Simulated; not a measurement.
The numbers below are computed, except where a source is named.
U I, configuration [Rn] 5f2.5 6d1.5 7s2 (fractional occupations, a model configuration). Level of theory: Dirac Kohn-Sham, PBEsol, spin-unpolarised, spherical densities, point nucleus; open shells are shared between the two j in proportion to 2j + 1 (a radial shooting solver on a logarithmic mesh with Libxc functionals).

Unscreened Slater integrals over Kohn-Sham orbitals (cm^-1). Large and small components are both included.

integral,value
"F0(6d5/2,6d5/2)",62013
"F2(6d5/2,6d5/2)",31534
"F4(6d5/2,6d5/2)",20542
"F0(6d5/2,6d3/2)",63943
"F2(6d5/2,6d3/2)",32529
"G2(6d5/2,6d3/2)",32450
"G4(6d5/2,6d3/2)",21178
"F0(6d5/2,5f7/2)",78066
"F2(6d5/2,5f7/2)",25441
"F4(6d5/2,5f7/2)",13667
"G1(6d5/2,5f7/2)",16935
"G3(6d5/2,5f7/2)",11952
"G5(6d5/2,5f7/2)",8803.8
"F0(6d5/2,7s1/2)",54255
"G2(6d5/2,7s1/2)",22117
"F0(6d3/2,6d3/2)",66069
"F2(6d3/2,6d3/2)",33784
"F0(6d3/2,5f7/2)",82203
"F2(6d3/2,5f7/2)",28204
"G3(6d3/2,5f7/2)",13865
"G5(6d3/2,5f7/2)",10185
"F0(6d3/2,7s1/2)",55392
"G2(6d3/2,7s1/2)",20898
"F0(5f7/2,5f7/2)",137050
"F2(5f7/2,5f7/2)",66677
"F4(5f7/2,5f7/2)",42979
"F6(5f7/2,5f7/2)",31344
"F0(5f7/2,7s1/2)",62673
"G3(5f7/2,7s1/2)",4572.3
"F0(7s1/2,7s1/2)",49876

Time and hardware: the run behind this took 0.33 s of wall time on one thread (processor not recorded).
